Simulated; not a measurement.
Ionisation ladder of rutherfordium, from Rf to Rf12+. Each ion is in the ground configuration listed by NIST, and IE = E(next ion) - E(this ion). All-electron calculation, Dirac Kohn-Sham, PBE, spin-unpolarised, spherical densities, point nucleus; open shells are shared between the two j in proportion to 2j + 1. Program: a radial shooting solver on a logarithmic mesh with Libxc functionals.

\begin{tabular}{lrrrrrrr}
species & configuration & E (hartree) & IE, Delta-SCF (eV) & <r> HOMO (bohr) & IE, NIST (eV) & kind & error (eV) \\ \hline
Rf & [Rn] 5f14 6d2 7s2 & -38778.9484 & 5.618 & 3.00 & 6.02 & theory & -0.402 \\
Rf+ & [Rn] 5f14 6d1 7s2 & -38778.7420 & 13.683 & 2.53 & 14.35 & theory & -0.667 \\
Rf2+ & [Rn] 5f14 7s2 & -38778.2391 & 24.128 & 2.83 & 23.84 & theory & +0.288 \\
Rf3+ & [Rn] 5f14 7s1 & -38777.3525 & 32.035 & 2.71 & 31.87 & theory & +0.165 \\
Rf4+ & [Rn] 5f14 & -38776.1752 & 65.105 & 0.946 & 64 & theory & +1.105 \\
Rf5+ & [Rn] 5f13 & -38773.7826 & 84.738 & 0.920 & 77 & theory & +7.738 \\
Rf6+ & [Rn] 5f12 & -38770.6686 & 105.45 & 0.897 & 102 & theory & +3.5 \\
Rf7+ & [Rn] 5f11 & -38766.7932 & 127.16 & 0.876 & 119 & theory & +8.2 \\
Rf8+ & [Rn] 5f10 & -38762.1203 & 149.76 & 1.34 & 146 & theory & +3.7 \\
Rf9+ & [Rn] 5f9 & -38756.6165 & 173.22 & 1.31 & 169 & theory & +4.2 \\
Rf10+ & [Rn] 5f8 & -38750.2508 & 197.48 & 1.28 & 193 & theory & +4.5 \\
Rf11+ & [Rn] 5f7 & -38742.9936 & 222.49 & 1.25 & 225 & theory & -2.5 \\
Rf12+ & [Rn] 5f6 & -38734.8173 & 248.22 & 1.23 & 244 & theory & +4.2 \\
\end{tabular}

Reference values: NIST Atomic Spectra Database (exp. = measured, semi-emp. = semi-empirical, theory = theoretical value adopted there). The ionisation energy per charge of the ion left behind rises most, in proportion, at Rf4+ ([Rn] 5f14), from 8.009 to 13.021 eV. Spin polarisation and multiplet splitting are left out, so open shells lie too high by an amount that depends on their filling. Sharing an open shell by 2j + 1 raises it above the true ground level by a part of the spin-orbit splitting, which enters the differences from NIST.

Beside tabulated values, note that spin-unpolarised runs miss the spin-polarisation part of the exchange energy of open shells.

Cost: 14 timed runs behind this took 0.22 to 0.29 s of wall time each (median 0.24 s), on one thread (processor not recorded).
